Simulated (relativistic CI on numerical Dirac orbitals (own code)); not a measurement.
# Fm²⁷⁺: sensitivity of the levels to the model

Base calculation: Dirac-Coulomb-Breit CI, orbitals from a KLI potential per configuration, QED by a radiative potential, unscaled Slater integrals.

Configurations in the expansion (outside the closed core [Kr] 4d10 4f14): 5s²5p⁶5d⁵, 5s²5p⁶5d⁴5f, 5s²5p⁵5d⁶, 5s²5p⁶5d⁴6p, 5s²5p⁶5d³5f6s, 5s²5p⁶5d³6s6p, 5s²5p⁶5d³6s², 5s²5p⁶5d²5f6s², 5s²5p⁶5d²6s²6p, 5p⁶5d⁷, 5p⁵5d⁸. Double excitations out of closed p, d and f shells are left out; levels of such configurations are missing from the list, as are those of other unlisted configurations, and high levels can miss mixing partners.

The lowest level and the first level of each name with at least 55 % of one term (blank where a level has no safe partner in the second run):

```
            Level  Base (cm⁻¹)  Shift (cm⁻¹)
  5s²5p⁶5d⁵ ⁴P5/2            0             0
  5s²5p⁶5d⁵ ²D3/2       214421          -326
  5s²5p⁶5d⁵ ⁴G9/2       287900          -604
  5s²5p⁶5d⁵ ⁴D1/2       295007          -609
 5s²5p⁶5d⁵ ²I13/2       298227          -607
  5s²5p⁶5d⁵ ²G7/2       321784          -607
  5s²5p⁶5d⁵ ⁴F5/2       323202          -606
  5s²5p⁶5d⁵ ²P3/2       391270          -602
5s²5p⁵5d⁶ ⁴H°13/2      1270443         +1228
5s²5p⁵5d⁶ ⁴I°15/2      1298068         +1238
```

At this charge energies of transitions that change n are usually good to better than 1 %, and those within a shell (Δn = 0) to a few per cent. Terms inside the open d or f shell come out 10 to 20 % too wide with unscaled integrals.

One thing was changed in a second run, which moved the levels as shown. Which?
A. QED terms removed
B. only the first configuration
C. configuration mixing switched off
D. Breit term removed

A. QED terms removed. QED shifts follow the density of s (and p1/2) electrons at the nucleus, so configurations move by their count of such electrons; where none moves, the smaller shifts of p3/2 electrons and of j = l + 1/2 against j = l − 1/2 set the pattern.

LS names give the leading component of a level, which can be under half, so a name can repeat, a term be missing and a line seem to break the LS rules.

Of two timed runs behind this, the shorter needed 0.98 s of wall time and the longer 1.2 s, on one thread of Arm Neoverse V2. The hosts were shared, so the times are rough.
